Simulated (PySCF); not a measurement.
CH, charge +1, singlet, geometry from GFN2-xTB (a state made from the parent by changing its charge); PySCF with CAMB3LYP/def2-SVP.

PySCF was given this input:
```python
from pyscf import gto, scf, dft

mol = gto.M(
    atom='''
C    -0.000000   -0.000000   -0.171477
H     0.000000    0.000000    1.028862
''',
    basis='def2-svp',
    charge=1,
    spin=0,
    verbose=4,
)

mf = dft.RKS(mol)
mf.xc = 'camb3lyp'
mf.small_rho_cutoff = 0
mf.kernel()
```

Q: Write the output that PySCF gives for this input, abridged.

A: 
```
PySCF version 2.14.0

[INPUT] verbose = 4
[INPUT] num. atoms = 2
[INPUT] num. electrons = 6
[INPUT] charge = 1
[INPUT] spin (= nelec alpha-beta = 2S) = 0
[INPUT] symmetry False subgroup None
[INPUT] Mole.unit = angstrom
[INPUT] Symbol           X                Y                Z      unit          X                Y                Z       unit  Magmom
[INPUT]  1 C      0.000000000000   0.000000000000  -0.171477000000 AA    0.000000000000   0.000000000000  -0.324044566662 Bohr   0.0
[INPUT]  2 H      0.000000000000   0.000000000000   1.028862000000 AA    0.000000000000   0.000000000000   1.944267399972 Bohr   0.0

nuclear repulsion = 2.64513880288818
number of shells = 9
number of NR pGTOs = 31
number of NR cGTOs = 19
basis = def2-svp
ecp = {}

******** <class 'pyscf.dft.rks.RKS'> ********
method = RKS
initial guess = minao
damping factor = 0
level_shift factor = 0
DIIS = <class 'pyscf.scf.diis.CDIIS'>
diis_start_cycle = 1
diis_space = 8
diis_damp = 0
SCF conv_tol = 1e-09
SCF conv_tol_grad = None
SCF max_cycles = 50
direct_scf = True
direct_scf_tol = 1e-13
XC library pyscf.dft.libxc version 7.1.2
    S. Lehtola, C. Steigemann, M. J. T. Oliveira, and M. A. L. Marques,  SoftwareX 7, 1–5 (2018)
XC functionals = camb3lyp
    T. Yanai, D. P. Tew, and N. C. Handy,  Chem. Phys. Lett. 393, 51 (2004)
radial grids:
    Treutler-Ahlrichs [JCP 102, 346 (1995); DOI:10.1063/1.469408] (M4) radial grids

becke partition: Becke, JCP 88, 2547 (1988); DOI:10.1063/1.454033
pruning grids: <function nwchem_prune>
grids dens level: 3
symmetrized grids: False
atomic radii adjust function: <function treutler_atomic_radii_adjust>
small_rho_cutoff = 0
Set gradient conv threshold to 3.16228e-05
Initial guess from minao.
tot grids = 23928
init E= -38.1792637425209
  HOMO = -0.280854800235678  LUMO = -0.128857887997479  gap/eV = 4.13605
cycle= 1 E= -37.9432668679087  delta_E= 0.236  |g|= 0.416  |ddm|= 1.23
  HOMO = -0.874874190530919  LUMO = -0.603349327754667  gap/eV = 7.38857
cycle= 2 E= -38.008185906311  delta_E= -0.0649  |g|= 0.145  |ddm|= 0.914
  HOMO = -0.781000312043548  LUMO = -0.485101025229506  gap/eV = 8.05183
cycle= 3 E= -38.0155282023476  delta_E= -0.00734  |g|= 0.00638  |ddm|= 0.241
  HOMO = -0.779963600192809  LUMO = -0.48206139600212  gap/eV = 8.10633
cycle= 4 E= -38.0155485048672  delta_E= -2.03e-05  |g|= 0.00123  |ddm|= 0.0175
  HOMO = -0.779525444997749  LUMO = -0.481638977860312  gap/eV = 8.10590
cycle= 5 E= -38.0155491838012  delta_E= -6.79e-07  |g|= 0.000102  |ddm|= 0.00328
  HOMO = -0.779535092260711  LUMO = -0.48165349156398  gap/eV = 8.10577
cycle= 6 E= -38.0155491922262  delta_E= -8.43e-09  |g|= 1.16e-05  |ddm|= 0.000314
  HOMO = -0.779534305169112  LUMO = -0.48165166619661  gap/eV = 8.10580
cycle= 7 E= -38.0155491923192  delta_E= -9.3e-11  |g|= 5.74e-07  |ddm|= 4.04e-05
  HOMO = -0.779534322892451  LUMO = -0.481651694958834  gap/eV = 8.10580
Extra cycle  E= -38.0155491923194  delta_E= -1.99e-13  |g|= 9.2e-08  |ddm|= 1.98e-06
converged SCF energy = -38.0155491923194
```
